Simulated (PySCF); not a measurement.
An unknown gives this computed stick spectrum. Theory: TDDFT wB97X-D/def2-SVPD, vertical, gas phase, core orbitals frozen in the response (PySCF). Geometries: GFN2-xTB, one conformer each.

| state | λ (nm) | f |
| --- | --- | --- |
| S1 | 293.8 | 0.0002 |
| S2 | 256.4 | 0.0002 |
| S3 | 252.4 | 0.812 |
| S4 | 199.6 | 0.0005 |
| S5 | 197.1 | 0.0012 |
| S6 | 195.2 | 0.115 |
| S7 | 182.4 | 0.085 |
| S8 | 174.3 | 0.022 |

Orbital energies (eV): HOMO-3 -10.32, HOMO-2 -9.65, HOMO-1 -9.21, HOMO -8.56, LUMO -0.14, LUMO+1 2.22, LUMO+2 2.29.

Question: Which candidate is it? All have the formula C6H8N2.
A. `C#CCN1CCC=N1`
B. `c1nccc(c1)CN`
C. `C(#CCN)/C=N/C=C`
D. `c1cccc(NN)c1`

Answer: C. Its S1, at 4.22 eV, is the lowest among the candidates; the nearest of the others has S1 at 4.90 eV. S1 is HOMO-2→LUMO (98%). Löwdin shares by element: HOMO carbon 54% or more, nitrogen 14% or more (atoms not listed hold the other 32%); LUMO carbon 52% or more, nitrogen 19% or more (atoms not listed hold the other 29%). At the same level the other candidates give, for their lowest levels:
- `C#CCN1CCC=N1`: 227 nm (f 0.166); 206 nm (f 0.008); 193 nm (f 0.011); 191 nm (f 0.015); 188 nm (f 0.004); T1 3.68 eV; HOMO -7.77, LUMO 2.02 eV
- `NNc1ccccc1`: 253 nm (f 0.044); 218 nm (f 0.180); 203 nm (f 0.004); 190 nm (f 0.006); 181 nm (f 0.280); T1 4.00 eV; HOMO -7.70, LUMO 1.55 eV
- `NCc1ccncc1`: 245 nm (f 0.008); 235 nm (f 0.000); 220 nm (f 0.022); 207 nm (f 0.080); 190 nm (f 0.058); T1 4.38 eV; HOMO -8.99, LUMO 0.89 eV

Conformer computed: `[CH2:1]=[CH:2]/[N:3]=[CH:4]/[C:5]#[C:6][CH2:7][NH2:8]`: C1–C2–N3–C4 180°, H–N8–C7–C6 59°, H–N8–C7–C6 -59°.
Triplets come from the Tamm–Dancoff approximation.

Cost: 4 timed runs behind this (TDDFT wB97X-D/def2-SVPD; inputs of 16 atoms) needed 53 s to 1.9 min of wall time each, on one thread of Arm Neoverse V1 (where recorded). Some hosts were shared with other jobs, which can slow a run.
